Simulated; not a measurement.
Several starts with the same atoms were relaxed. TiH4. Multiplicity 1 throughout.

Method: frozen-core CCSD(T)/def2-TZVP, restricted as run.

|  | start | first stationary point | final structure | point group | ΔE (kcal/mol) |
|---|---|---|---|---|---|
| A | square planar | saddle of order 4 (D4h; square planar; against the end: H–Ti 1.75 against 1.70 Å; sorted bond angles differing by up to 70°) | same bonds, tetrahedral | Td | 0.0 |
| B | trigonal monopyramidal | minimum | same bonds, tetrahedral | Td | 0.0 |
| C | seesaw | minimum | same bonds, tetrahedral | Td | 0.0 |
| D | square pyramidal with the centre at the apex | minimum | same bonds, square pyramidal with the centre at the apex; against C: sorted bond angles differing by up to 32° | C4v | 24.7 |
| E | tetrahedral | minimum | same bonds, tetrahedral | Td | 0.0 |

A symmetric start tends to keep its symmetry and may stop on a saddle point; such points were followed down their imaginary modes. ΔE is the electronic energy of the final structure above the lowest one found. Bonds are judged by distance (1.2 times the sum of covalent radii, 1.32 for bridging hydrogen, 1.5 where pieces are held stiffly; atoms across a flat four-ring of two O, N, S or halogen bridges, and doubly bridged s-block atoms, are not joined). An optimiser finds the nearest stationary point, so a lower structure may exist.
Frozen core orbitals: 5, fewer than the noble-gas cores hold.
